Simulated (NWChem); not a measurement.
System: AlNH6; SMILES of its parts N.[AlH3]

The following NWChem deck was run.

```
start job
memory heap 200 mb stack 900 mb global 1100 mb
geometry units angstroms noautoz
  Al     0.000000     0.000000    -0.811390
  H      1.119960     1.119960    -1.069760
  H      0.409934    -1.529894    -1.069760
  H     -1.529894     0.409934    -1.069760
  N      0.000000     0.000000     1.278369
  H     -0.672614    -0.672614     1.647618
  H     -0.246194     0.918808     1.647618
  H      0.918808    -0.246194     1.647618
end
basis spherical
  Al library def2-tzvp
  H library def2-tzvp
  N library def2-tzvp
end
dft
  xc r2scan
  iterations 200
end
task dft gradient
```

Excerpt of the output:

```
             Northwest Computational Chemistry Package (NWChem) 7.3.0
             --------------------------------------------------------

 C3V symmetry detected

                             Geometry "geometry" -> ""
                             -------------------------

 Output coordinates in angstroms (scale by  1.889725989 to convert to a.u.)

  No.       Tag          Charge          X              Y              Z
 ---- ---------------- ---------- -------------- -------------- --------------
    1 Al                  13.0000     0.00000000     0.00000000    -0.81654719
    2 H                    1.0000     1.11996011     1.11996011    -1.07491719
    3 H                    1.0000     0.40993385    -1.52989396    -1.07491719
    4 H                    1.0000    -1.52989396     0.40993385    -1.07491719
    5 N                    7.0000     0.00000000     0.00000000     1.27321181
    6 H                    1.0000    -0.67261411    -0.67261411     1.64246081
    7 H                    1.0000    -0.24619385     0.91880796     1.64246081
    8 H                    1.0000     0.91880796    -0.24619385     1.64246081

 Effective nuclear repulsion energy (a.u.)      61.5564388566

      Symmetry information
      --------------------

 Group name             C3v
 Group number             17
 Group order               6
 No. of unique centers     4

                                 NWChem DFT Module
                                 -----------------

 Summary of "ao basis" -> "ao basis" (spherical)
 ------------------------------------------------------------------------------
       Tag                 Description            Shells   Functions and Types
 ---------------- ------------------------------  ------  ---------------------
 Al                        def2-tzvp                13       37   5s5p2d1f
 H                         def2-tzvp                 4        6   3s1p
 N                         def2-tzvp                11       31   5s3p2d1f

      Symmetry analysis of basis
      --------------------------

        a1         36
        a2          4
        e          64

  Rotation of axis

            General Information
            -------------------
          SCF calculation type: DFT
          Wavefunction type:  closed shell.
          No. of atoms     :     8
          No. of electrons :    26
           Alpha electrons :    13
            Beta electrons :    13
          Charge           :     0
          Spin multiplicity:     1
          Use of symmetry is: on ; symmetry adaption is: on
          Maximum number of iterations: 200
          AO basis - number of functions:   104
                     number of shells:    48
          Convergence on energy requested:  1.00D-06
          Convergence on density requested:  1.00D-05
          Convergence on gradient requested:  5.00D-04

              XC Information
              --------------
                      r^2SCAN Method XC Functional
               r^2SCAN metaGGA Exchange Functional  1.000
                     r^2SCAN Correlation Potential  1.000

             Grid Information
             ----------------
          Grid used for XC integration:  medium
          Radial quadrature: Mura-Knowles
          Angular quadrature: Lebedev.
          Tag              B.-S. Rad. Rad. Pts. Rad. Cut. Ang. Pts.
          ---              ---------- --------- --------- ---------
          Al                  1.25       88          10.0       590
          H                   0.35       45          11.0       434
          N                   0.65       49           9.0       434
          Grid pruning is: on
          Number of quadrature shells:   227
          Spatial weights used:  Erf1

      Superposition of Atomic Density Guess
      -------------------------------------

 Sum of atomic energies:        -299.18523090

      Non-variational initial energy
      ------------------------------

 Total energy =    -299.878703
 1-e energy   =    -535.022255
 2-e energy   =     173.587114
 HOMO         =      -0.354270
 LUMO         =       0.017156

      Symmetry analysis of molecular orbitals - initial
      -------------------------------------------------

  Numbering of irreducible representations:

     1 a1          2 a2          3 e

  Orbital symmetries:

     1 a1          2 a1          3 a1          4 e           5 e
     6 a1          7 a1          8 a1          9 e          10 e
    11 a1         12 e          13 e          14 a1         15 a1
    16 e          17 e          18 a1         19 e          20 e
    21 e          22 e          23 e

   convergence    iter        energy       DeltaE   RMS-Dens  Diis-err
 ---------------- ----- ----------------- --------- --------- ---------
 d= 0,ls=0.0,diis     1   -300.7388799276 -3.62D+02  3.26D-03  3.91D-01
 d= 0,ls=0.0,diis     2   -300.7609241055 -2.20D-02  1.01D-03  2.20D-02
 d= 0,ls=0.0,diis     3   -300.7614689158 -5.45D-04  5.55D-04  1.88D-02
 d= 0,ls=0.0,diis     4   -300.7632798441 -1.81D-03  1.24D-04  1.06D-03
 d= 0,ls=0.0,diis     5   -300.7633970304 -1.17D-04  2.48D-05  4.71D-06
 d= 0,ls=0.0,diis     6   -300.7633977555 -7.25D-07  4.19D-06  5.01D-07

[...]

                         DFT ENERGY GRADIENTS

    atom               coordinates                        gradient
                 x          y          z           x          y          z
   1 Al      0.000000   0.000000  -1.543050    0.000000  -0.000000  -0.003303
   2 H       2.116418   2.116418  -2.031299    0.000611   0.000611  -0.000285
   3 H       0.774663  -2.891080  -2.031299    0.000224  -0.000835  -0.000285
   4 H      -2.891080   0.774663  -2.031299   -0.000835   0.000224  -0.000285
   5 N       0.000000   0.000000   2.406021   -0.000000   0.000000   0.000317
   6 H      -1.271056  -1.271056   3.103801   -0.002410  -0.002410   0.001280
   7 H      -0.465239   1.736295   3.103801   -0.000882   0.003293   0.001280
   8 H       1.736295  -0.465239   3.103801    0.003293  -0.000882   0.001280
```

Level: r2SCAN/def2-TZVP. All runs use the structure optimised with B3LYP/6-31G* (spherical d).
